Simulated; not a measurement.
Calculated with an electronic-structure code (gas phase, PBE0-D4/def2-TZVP geometries, no zero-point term in ΔE). CCSD(T)/CBS adds triple-zeta CCSD(T) − MP2 to the extrapolated MP2 energy (def2 sets, frozen cores). This one scheme is used for every species. DFT in def2-TZVPP. For Ge outer-core shells are correlated without core-valence functions, which leaves a few kJ/mol of doubt a bond. Scalar relativity is left out up to krypton. Each species was taken in one conformer, which may not be the lowest.

Reaction (cleavage of the Ge–Si bond): `F[SiH](F)[GeH3]` + `CCN` → `CC[NH][GeH3]` + `F[SiH2]F`

```csv
level,ΔE (kJ/mol)
r2SCAN-D4,13.1
B2PLYP,3.5
PBE,23.8
r2SCANh,12.9
BHLYP,4.5
HF/def2-SVP,-5.9
HF/def2-TZVPP,-7.1
SCS-MP2/def2-TZVPP,-9.7
```

Task: What does CCSD(T)/CBS give? (An estimate is asked.)

Result: The calculation gave: +3.3 kJ/mol. The listed levels differ from it by 9.8, 0.2, 20.5, 9.6, 1.2, -9.2, -10.4, -13.0 kJ/mol.

Largest T1 diagnostic among the species: 0.012.

From BLYP to BHLYP (50 % exact exchange), in def2-TZVPP and without D4, ΔE moves by −10.6 kJ/mol. Leaving LDA and LC-ωPBE aside and taking each functional with its dispersion term where it has one, the values, not all of them listed here, spread over 18.8 kJ/mol, from B2PLYP to PBE-D4. At CCSD(T), def2-SVP lies −8.0 kJ/mol from the extrapolated value and def2-TZVPP −3.5 kJ/mol.

CCSD(T)/CBS has its own doubt, a few kJ/mol and more with outer-core shells, so smaller differences from it don't rank the levels.

Wall-clock times of runs on species here (5 to 13 atoms): PBE-D4/def2-TZVPP single point (4 runs), 0.55 to 5.5 s each on 2 to 4 threads; PBE0-D4/def2-TZVP vibrational analysis (4 runs), 4.1 to 75 s each on 2 to 4 threads, plus one NVIDIA H100 GPU for one of the runs. They ran on various AMD EPYC, Arm Neoverse and Intel Xeon processors (where recorded). Some hosts and some GPUs were shared, and the program was a development build.
